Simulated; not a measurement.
A made-up structure of C2SSe, closed shell:

```xyz
4
angstrom
S 1.3919 -0.9659 1.4624
C 0.4179 -0.2899 0.4389
C -0.3733 0.2592 -0.3925
Se -0.2900 -0.4796 2.2460
```

It is relaxed with PBE-D4/def2-SVP and then PBE0-D4/def2-TZVP. Atoms count as bonded within 1.22 times the sum of their covalent radii (H–H: 0.88 Å). The end point is not checked to be a true minimum.

**Question.** Does its bonding change? (A judgement: the text doesn't fix the answer.)

**Answer.** Computed: Yes. Formed: C3–Se4; broken: none.

Where it ends: The first stage lowers the energy by 1.98 eV in 11 steps. It ends as C₂SSe ([C]1[C]2[S][Se]12):
```
4
angstrom
S 1.5773 -1.0431 1.4643
C 0.5901 -0.3267 0.3100
C -0.5119 0.2220 -0.0382
Se -0.5091 -0.3283 2.0188
```

Labels in which every atom is bracketed show which atoms are joined, not bond orders.

For scale, one of the runs: PBE0-D4/def2-TZVP relaxation, 147 basis functions, launched by `dft run in.yaml --threads 2 --pin off --events-out ev --progress --plain --max-ram 4352MiB`. The run took about 32 s on 2 CPU threads of an Arm Neoverse V2 (shared host).
